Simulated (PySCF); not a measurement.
# Finite-field polarisability of Ge(2+) (germanium, charge +2)

[Ar] 3d10 4s2, closed-shell 1S. Computed with PySCF 2.14 in dyall-av2z, with no relativity, point nucleus. Frozen: [Ar] 3d10. Energy changes in a uniform field (μhartree):

```json
{"axis": "x", "F (au)": "0.004", "HF": "-100.743", "MP2": "-96.915", "CCSD": "-95.178", "CCSD(T)": "-95.178"}
{"axis": "x", "F (au)": "0.008", "HF": "-403.000", "MP2": "-387.691", "CCSD": "-380.750", "CCSD(T)": "-380.750"}
```

Q: Derive α along x at CCSD(T) from the two fields.

A: With ΔE = −αF²/2 − γF⁴/24, α = −(16 ΔE(F) − ΔE(2F))/(6F²) = 11.90 bohr³.

Q: And the mean polarisability at each level?

A: HF 12.59, MP2 12.11, CCSD 11.90, CCSD(T) 11.90 bohr³.

A double-zeta set is small for polarisabilities.
